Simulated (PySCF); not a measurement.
Someone meant to run CASSCF(2,4)/STO-3G in PySCF on C3H10BClSi, singlet, at a GFN2-xTB geometry.

Here is a job for PySCF.
```python
from pyscf import gto, scf, mcscf
import numpy

mol = gto.M(
    atom='''
B     0.829013   -0.803164    0.813080
Cl   -0.176549   -1.305683    2.081837
H     1.930809   -1.216004    0.851898
Si    0.116624    0.379986   -0.619738
C     1.493233    1.149530   -1.705482
C    -0.921497    1.825730    0.091587
C    -1.039217   -0.603134   -1.795107
H     1.081004    1.776949   -2.489459
H     2.166412    1.764742   -1.115836
H     2.092481    0.380718   -2.183954
H    -0.315761    2.487068    0.704896
H    -1.731766    1.456199    0.713387
H    -1.362139    2.425653   -0.698889
H    -1.868831   -1.045071   -1.250895
H    -0.507420   -1.409166   -2.292557
H    -1.456372    0.038789   -2.564877
''',
    basis='sto-3g',
    charge=0,
    spin=0,
    verbose=3,
)

mf = scf.RHF(mol)
mf.kernel()
mc = mcscf.CASSCF(mf, 4, 2)
mc.fix_spin_(ss=0.0)
mc.max_cycle_macro = 1
mc.kernel()
occ = numpy.linalg.eigvalsh(mc.fcisolver.make_rdm1(mc.ci, mc.ncas, mc.nelecas))[::-1]
ss = mc.fcisolver.spin_square(mc.ci, mc.ncas, mc.nelecas)[0]
print('natural occupations', occ.round(4), ' <S^2>', round(ss, 4))
```

The log (banner, timings and long lists left out):

```
converged SCF energy = -882.686576665106
CASSCF energy = -882.693458091988
CASCI E = -882.693458091988  E(CI) = -1.19284789147775  S^2 = 0.0000000
natural occupations [1.9869e+00 8.5000e-03 3.8000e-03 9.0000e-04]  <S^2> 0.0
```

**Question.** Diagnose this run.

**Answer.** max_cycle_macro is too small. The orbital optimisation stops after one macro iteration, unconverged, at -882.69346 Eh. The log gives no warning at this verbosity (its "converged" line refers to the RHF step), so check `mc.converged`, which is False here. Mend: leave the default.
```diff
 mc.fix_spin_(ss=0.0)
-mc.max_cycle_macro = 1
 mc.kernel()
```
The mended run converges to -882.70036 Eh.
